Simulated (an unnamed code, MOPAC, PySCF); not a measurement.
Dimer: CH2O (SMILES C=O) (first 4 atoms) with CH6Si (SMILES C[SiH3]); geometry from B3LYP-D3(BJ)/def2-TZVP.
(charge 0, multiplicity 1):
```tsv
atom	x (Å)	y (Å)	z (Å)
C	0.1719	0.2339	-0.2802
O	-0.8160	-0.0347	0.3457
H	1.1505	0.3876	0.2113
H	0.1531	0.3413	-1.3812
C	-1.4140	-0.5214	3.7208
Si	0.3757	-0.0537	3.4332
H	-1.4877	-1.5030	4.1928
H	-1.9488	-0.5516	2.7717
H	-1.9046	0.2034	4.3733
H	1.1137	-0.0086	4.7222
H	0.4966	1.2841	2.8037
H	1.0638	-1.0376	2.5615
```

```csv
level,interaction energy (kcal/mol),"minus MP2/CBS(aug-cc-pV(D+d)Z, aug-cc-pV(T+d)Z) + ΔCCSD(T)/aug-cc-pV(D+d)Z",cost
PM6,-0.87,1.74,-
PBE/def2-TZVPPD,-1.31,1.29,×1
BP86/6-31G* (no counterpoise),-1.28,1.33,-
revPBE-D3(BJ)/def2-TZVPPD,-2.26,0.35,×1
B97M-V/def2-TZVPPD,-2.73,-0.13,×3
B3LYP/6-311+G** (no counterpoise),-0.61,2.00,-
B3LYP/def2-TZVPPD,-0.52,2.08,×1
PBE0/def2-TZVPPD,-1.35,1.26,×1
PBE0-D3(BJ)/def2-TZVPPD,-2.59,0.01,×1
M06-2X/6-31G* (no counterpoise),-4.07,-1.47,-
wB97M-V/def2-TZVPPD,-2.67,-0.07,×3
B2PLYP/def2-TZVPPD,-1.35,1.26,×3
MP2/aug-cc-pV(D+d)Z,-2.21,0.39,-
"MP2/CBS(aug-cc-pV(D+d)Z, aug-cc-pV(T+d)Z) + ΔCCSD(T)/aug-cc-pV(D+d)Z",-2.61,0.00,×10
```

 The comparison column counts from a level with limits of its own.

The rows run from -4.07 (M06-2X/6-31G* (no counterpoise)) to -0.52 kcal/mol (B3LYP/def2-TZVPPD). The dispersion term adds -1.24 in PBE0-D3(BJ). The 6 functionals in def2-TZVPPD without D3 or D4 span 2.21, from B97M-V to B3LYP.

Counterpoise-corrected where a basis set is named; no monomer relaxation. Rows marked so take none.

Cores are frozen in the correlated methods. CBS: X⁻³ extrapolation of the correlation energy, Hartree–Fock from the larger set. Rows in 6-311+G**, 6-31G* carry no dispersion term and start afresh at each structure (6-31G* with six Cartesian d functions). The state reached by PM6 isn't checked.

Programs: unnamed code (Gaussian basis) for Hartree–Fock, density functionals and correlated methods; MOPAC for PM6 (differences of heats of formation); PySCF for 6-311+G** rows, 6-31G* rows, the dispersion terms. Values without a source in brackets are computed.

Costs are rough ratios of core time to PBE/def2-TZVPPD (about 12 s over the structures, on one shared machine); a dash marks a level with no comparable run of its own.

The unnamed code is a program for electronic structure.
